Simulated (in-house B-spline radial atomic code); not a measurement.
Orbital energies and mean radii along the 75-electron series, configuration 1s2 2s2 2p6 3s2 3p6 3d10 4s2 4p6 4d10 4f14 5s2 5p6 5d3/2(4) 5d5/2(3). The effective charge is n√(-2ε), a non-relativistic measure. Computed with a B-spline radial code for spherical atoms: Dirac-Hartree-Fock, jj configuration that fills j = l - 1/2 first, finite nuclei.

```csv
ion,Z,energy of 4f7/2 (Eh),mean radius of 4f7/2 (bohr),energy of 5s1/2 (Eh),mean radius of 5s1/2 (bohr),energy of 5p1/2 (Eh),mean radius of 5p1/2 (bohr),effective charge of 4f7/2
U17+,92,-26.536,0.35372,-23.779,0.65869,-21.332,0.68076,29.14
Np18+,93,-28.617,0.34638,-25.501,0.6436,-22.971,0.66406,30.261
Pu19+,94,?,?,?,?,?,?,?
Am20+,95,-32.971,0.33264,-29.117,0.61524,-26.421,0.63282,32.482
Cm21+,96,-35.245,0.32621,-31.015,0.60185,-28.232,0.61818,33.583
Bk22+,97,-37.581,0.32004,-32.971,0.58897,-30.102,0.60413,34.678
Cf23+,98,-39.981,0.31413,-34.987,0.57655,-32.032,0.59062,35.769
Es24+,99,?,?,?,?,?,?,?
Fm25+,100,-44.97,0.30297,-39.202,0.553,-36.071,0.56512,37.935
Md26+,101,-47.558,0.29771,-41.403,0.54181,-38.184,0.55306,39.011
No27+,102,?,?,?,?,?,?,?
Lr28+,103,-52.921,0.28774,-45.996,0.52052,-42.597,0.53017,41.152
Rf29+,104,-55.695,0.28303,-48.39,0.51036,-44.9,0.5193,42.217
Db30+,105,-58.531,0.27847,-50.85,0.50052,-47.269,0.50877,43.278
Sg31+,106,-61.428,0.27407,-53.378,0.49096,-49.705,0.49856,44.336
Bh32+,107,-64.387,0.26981,-55.975,0.48168,-52.21,0.48867,45.391
Hs33+,108,-67.406,0.26569,-58.642,0.47265,-54.785,0.47907,46.444
Mt34+,109,-70.487,0.2617,-61.378,0.46389,-57.43,0.46974,47.493
Ds35+,110,-73.629,0.25784,-64.188,0.45536,-60.149,0.46067,48.54
```

(1) Fill in the row of Pu19+.

(2) Fill in the row of Es24+.

(3) Fill in the row of No27+.

(4) How does the screening of 4f7/2 change?

Results:

(1) energy of 4f7/2 (Eh): -30.762; mean radius of 4f7/2 (bohr): 0.33936; energy of 5s1/2 (Eh): -27.28; mean radius of 5s1/2 (bohr): 0.62915; energy of 5p1/2 (Eh): -24.667; mean radius of 5p1/2 (bohr): 0.6481; effective charge of 4f7/2: 31.375.

(2) energy of 4f7/2 (Eh): -42.444; mean radius of 4f7/2 (bohr): 0.30844; energy of 5s1/2 (Eh): -37.064; mean radius of 5s1/2 (bohr): 0.56457; energy of 5p1/2 (Eh): -34.021; mean radius of 5p1/2 (bohr): 0.57763; effective charge of 4f7/2: 36.854.

(3) energy of 4f7/2 (Eh): -50.208; mean radius of 4f7/2 (bohr): 0.29263; energy of 5s1/2 (Eh): -43.668; mean radius of 5s1/2 (bohr): 0.53099; energy of 5p1/2 (Eh): -40.358; mean radius of 5p1/2 (bohr): 0.54142; effective charge of 4f7/2: 40.083.

(4) Z less the effective charge goes from 62.86 at Z = 92 to 61.46 at Z = 110; as the effective charge is taken from the energy by the non-relativistic formula, relativistic binding enters this too.

Cost: 19 timed runs behind this needed 0.75 to 1.2 s of wall time each (median 1.1 s), on one thread (processor not recorded).
